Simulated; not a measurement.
Program: an electronic-structure code. Geometries: PBE0-D4/def2-TZVP. ΔE: electronic, gas phase. CCSD(T)/CBS is the MP2 limit (def2-TZVPP, def2-QZVPP) plus CCSD(T) − MP2 in def2-TZVPP, frozen cores. This one scheme is used for every species. Functionals use def2-TZVPP. HSE06 is defined as in plane-wave codes. Each species was taken in one conformer, which may not be the lowest.

Consider the ligand exchange at the Si–C bond: `F[SiH2]C=S` + `O[SiH](O)F` → `O[SiH](F)O[SiH2]F` + `C=S`.

**Question.** Is it downhill or uphill in electronic energy at CCSD(T)/CBS, and by how much? (An estimate is asked.)

**Answer.** Computed: Downhill: ΔE = -125.5 kJ/mol.

**Question.** What do these levels give: PBE-D4, HSE06-D4, CAM-B3LYP-D4, ωB97X-V, B2PLYP, revPBE, r2SCAN0, BHLYP, CCSD/def2-SVP, MP2/def2-TZVPP, HF/CBS(def2), MP2/CBS(def2)? (An estimate is asked.)

**Answer.** Computed: PBE-D4 -108.0, HSE06-D4 -116.1, CAM-B3LYP-D4 -131.8, ωB97X-V -125.1, B2PLYP -127.6, revPBE -107.5, r2SCAN0 -125.6, BHLYP -136.3, CCSD/def2-SVP -126.3, MP2/def2-TZVPP -125.5, HF/CBS(def2) -152.6, MP2/CBS(def2) -124.4 kJ/mol.

Largest T1 diagnostic among the species: 0.016.

From BLYP to BHLYP (50 % exact exchange), in def2-TZVPP and without D4, ΔE moves by −16.2 kJ/mol. Leaving LDA and LC-ωPBE aside and taking each functional with its dispersion term where it has one, the values, not all of them listed here, spread over 29.4 kJ/mol, from BHLYP-D4 to revPBE-D4.

Wall times of runs on species here (4 to 10 atoms): revPBE-D4/def2-TZVPP single point (4 runs), 0.55 to 1.9 s each; PBE0-D4/def2-TZVP vibrational analysis (4 runs), 12 s to 2.1 min each. They ran on 2 to 4 threads of AMD EPYC 7B13 or Arm Neoverse V1 (where recorded). Some hosts were shared, and the program was a development build.
